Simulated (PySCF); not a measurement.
Record of a relaxation.

Compound: In(NHMe2)H3, C2H10InN.
Bonds: In1–N2, N2–C3, N2–C4. Hydrogens: H12, H13, H14 on In1; H5 on N2; H6, H7, H8 on C3; H9, H10, H11 on C4.

Method: PySCF 2.14.0, PBE0-D3(BJ)/def2-SVP geometry optimisation, gas phase, def2 core potentials past Kr; density fitting, grid level 1; the optimiser is geomeTRIC in internal coordinates, started from a GFN2-xTB structure with every atom displaced at random (about 0.03 Å). The frame can shift and turn from step to step; on so coarse a grid that alone can change the energy by a few meV, and forces under 0.02 eV/Å are noise.

Step 0: E = -8892.4025 eV, largest atomic force 7.397 eV/Å
```
atom  x, y, z in Å  |  force x, y, z in eV/Å
In1     0.211    0.214   -1.944   -1.412   1.628  -0.769
N2      0.172    0.332    0.355    2.625   0.120  -0.818
C3      0.887   -0.803    0.831    3.860   1.094   1.129
C4     -1.081    0.358    0.847   -6.979  -0.375   2.424
H5      0.640    1.178    0.649    0.497   0.351  -0.160
H6      1.954   -0.729    0.462   -0.866  -0.191   0.106
H7      0.514   -1.716    0.479   -1.056  -1.635  -0.618
H8      1.020   -0.815    1.937   -0.526  -0.113  -0.195
H9     -1.230    0.382    2.011    0.736  -0.103  -1.553
H10    -1.709    1.216    0.489    0.671  -0.324   0.011
H11    -1.713   -0.553    0.516    1.058   1.036   0.344
H12     1.834    0.276   -2.226    1.210   0.001  -0.123
H13    -0.769    1.769   -2.258    0.550  -0.730   0.209
H14    -0.749   -1.153   -2.106   -0.368  -0.760   0.014
```

Step 1: E = -8893.1154 eV, largest atomic force 1.421 eV/Å
```
atom  x, y, z in Å  |  force x, y, z in eV/Å
In1     0.186    0.262   -2.013   -0.071   0.005  -0.117
N2      0.168    0.331    0.377    0.824  -0.053  -0.345
C3      0.955   -0.804    0.850    0.220  -0.017   0.277
C4     -1.172    0.365    0.882   -1.261  -0.034   0.655
H5      0.656    1.188    0.644   -0.086   0.012  -0.121
H6      1.989   -0.761    0.470   -0.191   0.120  -0.151
H7      0.505   -1.739    0.487   -0.048  -0.033   0.054
H8      1.028   -0.830    1.953   -0.172  -0.092   0.006
H9     -1.237    0.387    1.990    0.215   0.006  -0.081
H10    -1.745    1.231    0.514    0.311   0.056  -0.128
H11    -1.752   -0.517    0.566    0.254  -0.083  -0.142
H12     1.920    0.328   -2.277   -0.165  -0.101   0.074
H13    -0.739    1.711   -2.243   -0.042   0.213  -0.029
H14    -0.781   -1.197   -2.156    0.213  -0.002   0.048
```

Step 2: E = -8893.1695 eV, largest atomic force 0.405 eV/Å
```
atom  x, y, z in Å  |  force x, y, z in eV/Å
In1     0.171    0.279   -2.026   -0.184   0.142   0.021
N2      0.173    0.327    0.373    0.347  -0.163  -0.130
C3      0.953   -0.809    0.861   -0.116   0.028   0.049
C4     -1.180    0.358    0.889   -0.267   0.085   0.077
H5      0.655    1.190    0.625   -0.037  -0.001  -0.042
H6      1.973   -0.755    0.460    0.061  -0.016  -0.045
H7      0.492   -1.744    0.505    0.048   0.073   0.035
H8      1.006   -0.838    1.965   -0.031  -0.016  -0.002
H9     -1.215    0.385    1.991    0.035   0.005   0.099
H10    -1.711    1.235    0.496   -0.001   0.034  -0.019
H11    -1.723   -0.535    0.555   -0.007  -0.080  -0.060
H12     1.901    0.318   -2.256   -0.051  -0.038   0.013
H13    -0.765    1.747   -2.253    0.095  -0.029   0.003
H14    -0.749   -1.204   -2.142    0.108  -0.024   0.002
```

Step 3: E = -8893.1780 eV, largest atomic force 0.127 eV/Å
```
atom  x, y, z in Å  |  force x, y, z in eV/Å
In1     0.157    0.289   -2.029   -0.104   0.036   0.050
N2      0.175    0.321    0.367    0.073  -0.098  -0.037
C3      0.954   -0.809    0.866   -0.089   0.043  -0.002
C4     -1.184    0.357    0.890    0.041   0.001  -0.012
H5      0.653    1.188    0.610   -0.001   0.015  -0.012
H6      1.974   -0.762    0.461    0.012  -0.016   0.015
H7      0.491   -1.745    0.518    0.029   0.019  -0.001
H8      0.996   -0.833    1.970    0.022   0.006   0.003
H9     -1.205    0.386    1.995   -0.022  -0.004  -0.013
H10    -1.707    1.238    0.492   -0.028  -0.006   0.018
H11    -1.720   -0.542    0.551   -0.025   0.021   0.017
H12     1.883    0.320   -2.250    0.036  -0.024  -0.009
H13    -0.757    1.758   -2.253    0.011   0.044  -0.006
H14    -0.730   -1.210   -2.144    0.046  -0.037  -0.011
```

Step 4: E = -8893.1801 eV, largest atomic force 0.106 eV/Å
```
atom  x, y, z in Å  |  force x, y, z in eV/Å
In1     0.150    0.293   -2.029   -0.063   0.041   0.022
N2      0.176    0.316    0.362   -0.063  -0.034   0.011
C3      0.953   -0.810    0.869   -0.025   0.020   0.001
C4     -1.185    0.357    0.890    0.101  -0.003  -0.034
H5      0.653    1.185    0.599    0.004   0.010  -0.006
H6      1.975   -0.766    0.466    0.000  -0.002   0.016
H7      0.494   -1.748    0.526    0.001  -0.009  -0.011
H8      0.995   -0.827    1.974    0.018   0.010   0.001
H9     -1.203    0.387    1.994   -0.016  -0.004  -0.009
H10    -1.708    1.238    0.493   -0.010  -0.004   0.010
H11    -1.726   -0.541    0.554   -0.012   0.014   0.012
H12     1.877    0.318   -2.250    0.026  -0.012  -0.009
H13    -0.754    1.772   -2.252    0.020  -0.011   0.006
H14    -0.716   -1.218   -2.152    0.019  -0.017  -0.012
```

Step 5: E = -8893.1806 eV, largest atomic force 0.086 eV/Å
```
atom  x, y, z in Å  |  force x, y, z in eV/Å
In1     0.145    0.295   -2.030    0.004  -0.003  -0.001
N2      0.175    0.312    0.359   -0.081   0.005   0.028
C3      0.952   -0.810    0.872    0.020  -0.004   0.005
C4     -1.185    0.357    0.889    0.059   0.005  -0.025
H5      0.651    1.183    0.592    0.007   0.001  -0.008
H6      1.974   -0.767    0.472    0.002   0.002   0.004
H7      0.496   -1.751    0.533   -0.009  -0.008  -0.004
H8      0.994   -0.820    1.977    0.002   0.005  -0.001
H9     -1.202    0.388    1.993   -0.003  -0.002   0.003
H10    -1.707    1.239    0.494   -0.002   0.001   0.001
H11    -1.731   -0.538    0.556   -0.003  -0.001   0.001
H12     1.876    0.317   -2.252    0.003  -0.004  -0.002
H13    -0.750    1.777   -2.247   -0.004   0.006   0.005
H14    -0.706   -1.223   -2.166    0.005  -0.003  -0.007
```

Step 6: E = -8893.1807 eV, largest atomic force 0.042 eV/Å
```
atom  x, y, z in Å  |  force x, y, z in eV/Å
In1     0.145    0.294   -2.030    0.011  -0.002  -0.006
N2      0.173    0.310    0.358   -0.037   0.011   0.015
C3      0.951   -0.809    0.874    0.016  -0.008   0.003
C4     -1.185    0.357    0.888    0.015   0.000  -0.003
H5      0.650    1.182    0.589    0.004  -0.001  -0.009
H6      1.974   -0.767    0.475   -0.004   0.004  -0.002
H7      0.496   -1.752    0.537   -0.003  -0.002   0.002
H8      0.994   -0.817    1.979   -0.003   0.000   0.000
H9     -1.203    0.389    1.993    0.000  -0.001  -0.001
H10    -1.708    1.239    0.494    0.003   0.000  -0.001
H11    -1.734   -0.537    0.557    0.001   0.000  -0.001
H12     1.877    0.315   -2.252   -0.004   0.000   0.001
H13    -0.750    1.777   -2.243    0.000  -0.003   0.004
H14    -0.701   -1.226   -2.175    0.001   0.002  -0.003
```

Step 7: E = -8893.1807 eV, largest atomic force under 0.02 eV/Å
```
atom  x, y, z in Å  |  force x, y, z in eV/Å
In1     0.148    0.293   -2.031    0.010  -0.004  -0.004
N2      0.172    0.310    0.358    0.000   0.001   0.005
C3      0.950   -0.809    0.876    0.004  -0.002   0.000
C4     -1.186    0.358    0.887   -0.010   0.002   0.006
H5      0.649    1.182    0.586    0.001  -0.001  -0.007
H6      1.972   -0.767    0.476   -0.001   0.000  -0.003
H7      0.495   -1.753    0.541    0.000   0.002   0.003
H8      0.993   -0.814    1.980   -0.003  -0.001   0.000
H9     -1.204    0.391    1.992    0.001   0.000   0.001
H10    -1.708    1.240    0.492    0.001   0.001  -0.002
H11    -1.735   -0.536    0.558    0.001  -0.002  -0.002
H12     1.880    0.314   -2.250   -0.003   0.003   0.002
H13    -0.748    1.776   -2.240   -0.001   0.000   0.001
H14    -0.696   -1.228   -2.183   -0.001   0.002   0.000
```

Problem. Summarise the path.

Solution. The energy falls by 17.95 kcal/mol from step 0 to step 7; nine tenths of that is first reached at step 1. It falls at every step. The largest force goes from 7.397 to under 0.02 eV/Å. Among the bonds In1–H13 changes most, from 1.865 to 1.745 Å; the atoms move by 0.073 Å rms after alignment.

Problem. Follow the three bonds and two angles with the largest change from start to end.

Solution. 
```csv
step,E above end (kcal/mol),largest force (eV/Å),In1–H13 (Å),N2–C4 (Å),In1–H12 (Å),H13–In1–H14 (°),H6–C3–H8 (°)
0,17.95,7.397,1.865,1.346,1.649,111.3,102.2
1,1.51,1.421,1.734,1.432,1.755,112.9,106.4
2,0.26,0.405,1.756,1.448,1.745,114.8,108.8
3,0.06,0.127,1.744,1.458,1.740,116.6,109.5
4,0.01,0.106,1.748,1.461,1.742,117.8,109.4
5,0.00,0.086,1.745,1.460,1.745,118.6,109.2
6,0.00,0.042,1.746,1.459,1.746,118.8,109.1
7,0.00,under 0.02,1.745,1.458,1.746,118.8,109.1
```

What follows is the cost of the whole optimisation. The run took 52 s on Arm Neoverse V1, one thread, on a shared host, and the process peaked at 0.48 GiB of memory.
